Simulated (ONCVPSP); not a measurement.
What one change does to a pseudopotential (Lr (Z = 103), ONCV)

```
Element                 : lawrencium
Generator               : ONCVPSP 4.0.1
Type                    : optimised norm-conserving Vanderbilt (ONCV)
Functional              : PBE
Relativity              : scalar-relativistic
Frozen core             : [Xe] 4f14 5d10
Valence charge          : 25
Reference configuration : 5f14 6s2 6p6 7s1.5 (charge +1.5)
Partial waves           : 6s+7s: rc 1.85 bohr, ncon 4, nbas 7, qcut 5.8 1/bohr, 2 projectors; 6p: rc 1.90 bohr, ncon 4, nbas 7, qcut 6.2 1/bohr, 2 projectors, debl 1.6 Ha; d scattering state at 0.12 Ha: rc 2.05 bohr, ncon 5, nbas 8, qcut 4.6 1/bohr, 2 projectors, debl 1.1 Ha; 5f: rc 1.00 bohr, ncon 3, nbas 7, qcut 12 1/bohr, 3 projectors, debl 1.2 Ha
Local potential         : polynomial inside 0.85 bohr (lpopt 5, dvloc0 1 Ha)
Core correction         : Teter function, fcfact 6, rcfact 1.05
```

In the d channel the program set the typed energies aside and used 0.050, 1.150 Ha.

All-electron outer shells of the reference configuration (PBE, scalar-relativistic, ld1.x):

| shell | level (eV) | outermost node (bohr) | outermost maximum (bohr) |
| --- | --- | --- | --- |
| 6s | -83.23 | 0.62 | 1.07 |
| 6p | -41.85 | 0.72 | 1.32 |
| 5f | -23.86 | 0.35 | 0.76 |
| 7s | -14.80 | 1.39 | 2.73 |

Change: all radii but the core radius scaled by about 0.79 (s 1.46, p 1.50, d 1.62, f 0.80 bohr); local potential polynomial inside 0.68 bohr (lpopt 5, dvloc0 1 Ha).

Cutoffs: the cutoffs (Ha) at which the residual kinetic energy of the hardest occupied pseudo-wave falls to 1 and 0.1 mHa per electron; they do not see the model core or the augmentation charge, which bear on the density cutoff. Errors are all-electron minus pseudo energies relative to the spin-unpolarised reference configuration.

What does the change do?

The potential gets harder (105 Ha and 279 Ha → 327 Ha and 573 Ha); the bound ghosts move from d, p, s to d, f, p, s; of the 4 tests that both files solve, the error grows in 0 and shrinks in 1 by more than 15 % and 0.3 meV (median size 5.8 → 5.7 meV). A smaller radius makes the pseudo-wave follow the all-electron one further in, where it bends more sharply, so more plane waves are needed.

```tsv
quantity	base	changed
cutoff, loose	105 Ha	327 Ha
cutoff, tight	279 Ha	573 Ha
loose cutoff by channel	s 14 Ha, p 15 Ha, f 105 Ha	s 46 Ha, p 28 Ha, f 327 Ha
bound ghosts	s, p, d	s, p, d, f
GHOST(+) flags under 300 eV	s at 177.1 eV	s at 72.2 eV, p at 230.6 eV
error for 5f14 6s2 6p6 7s2 7p1, meV [ΔE -10.42 eV]	+6.5	+6.4
error for 5f14 6s2 6p6 7s2, meV [ΔE -6.56 eV]	+4.0	+4.0
error for 5f14 6s2 6p6 7s1, meV [ΔE 8.26 eV]	-5.0	-4.9
error for 5f14 6s1 6p6 7s2 7p1, meV [ΔE 69.50 eV]	-152	-106
rms error of d²Exc/dni dnj with the model core, mHa	2.42	2.32
```

 A true bound ghost makes a file unfit for plane-wave use even where its test errors are small: the radial tests pick states by their node count and pass the ghost by.

Cost: of two timed runs behind this, the shorter needed 7.5 s of wall time and the longer 7.7 s, on one thread (processor not recorded).
